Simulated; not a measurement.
Values are calculated unless marked as measured or tabulated.
Polarisability of neutral mendelevium, [Rn] 5f13 7s2, at imaginary frequency. Level of theory: scalar-relativistic Kohn-Sham, LDA (Slater exchange, Perdew-Wang correlation), spin-polarised, spherical densities, finite nucleus; open shells are filled with parallel spins first (spin-orbit coupling, left out, can overturn this in heavy ions); Fermi nuclear charge, rms radius 5.89 fm (estimated from 0.836 A^(1/3) + 0.57 fm) (a radial shooting solver on a logarithmic mesh with Libxc functionals). Response by self-consistent Sternheimer equations with the Hartree and adiabatic LDA kernel, the relativistic mass of each level held fixed and spin-orbit coupling left out.

w (hartree)  alpha1(iw) (bohr^3)
0.00266                    105.2
0.0143                     104.3
0.0360                     99.54
0.0697                     87.06
0.118                      66.95
0.186                      45.68
0.280                      29.14
0.413                      18.36
0.605                      11.79
0.892                      7.691
1.35                       4.914
2.12                       2.904
3.59                       1.476
6.94                      0.5661
17.5                      0.1254

Static values: alpha1 = 105.2 bohr^3 (15.59 angstrom^3; uncoupled 184.1). C6 = 1417, triple-dipole C9 = 104500 atomic units. One-pole (London) frequency 4 C6 / (3 alpha1^2) = 0.171 hartree, against 0.157 for minus the highest occupied eigenvalue. Recommended static value: 109 bohr^3 (Schwerdtfeger and Nagle, 2023 table).

The calculation behind this took 2.2 s on one thread (processor not recorded).
